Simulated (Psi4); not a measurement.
HB (SMILES [BH]), singlet, geometry from GFN2-xTB. Base run: M06-2X/3-21G (Psi4).

Geometry (Å):
```xyz
2

B      0.0000     0.0000    -0.1942
H      0.0000     0.0000     0.9709
```
All else is at Psi4's defaults (density fitting, Cartesian functions).
Base energy -25.12516 Eh.

Variants of this job, named by their change:

```tsv
change	ΔE vs base (kcal/mol)	<S^2>	SCF cycles	dipole (D)
base	0.000	0.000	6	1.65
charge = 1; multiplicity = 2	[?]	0.751	8	-
charge = 2; multiplicity = 1	[?]	0.000	6	-
charge = 0; multiplicity = 3	26.78	2.001	8	0.32
reference = unrestricted	0.000	0.000	6	1.65
charge = 0; multiplicity = 5	201.7	6.000	6	2.87
charge = 1; multiplicity = 4	409.4	3.750	6	-
charge = -1; multiplicity = 2	25.08	0.751	7	-
```

Problem. Some entries are withheld; supply them.

Solution. 
- charge = 1; multiplicity = 2, ΔE vs base (kcal/mol): 218.4
- charge = 2; multiplicity = 1, ΔE vs base (kcal/mol): 723.7

Open shells are given as the SCF converged; they aren't shown to be the lowest states, and a large step between rows can be another state.

All states are at the same geometry, so the differences are vertical. Another spin state of an ion may lie lower. Anions depend strongly on diffuse functions, and one that lies above the neutral species isn't bound at this level. A row whose <S^2> is well above S(S+1) is a mixture of spin states.
